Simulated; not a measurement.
A structure relaxed at PBE-D4/def2-TZVP, charge 0, singlet:

```csv
atom,x (Å),y (Å),z (Å)
Si1,-0.324,0.354,-0.604
C2,0.497,-0.526,0.649
C3,1.412,-1.413,0.485
C4,-1.586,1.586,-0.531
```

(1) Give its formula and point group.

(2) Summarise the bond lengths by kind (pairs closer than 1.2 times the sum of covalent radii, bridged metal pairs left out).

Answers

(1) the cluster SiC₃. Point group Cs (tolerance 0.1 Å).

(2) 2 × C–Si 1.74 to 1.76 Å; 1 × C–C 1.29 Å.

An occupied level of the charge 0 singlet lies above an empty one (by up to 0.18 eV), so this SCF solution is probably not the lowest. Another isomer (singlet) lies 4.67 eV lower at PBE0-D4/def2-TZVP; other spin states weren't run for this one.

Cost: the PBE-D4/def2-TZVP relaxation behind this (4 atoms in its input) took 8.5 s of wall time on 4 threads of Arm Neoverse V2. The host was shared, so the time is rough. The program was a development build.
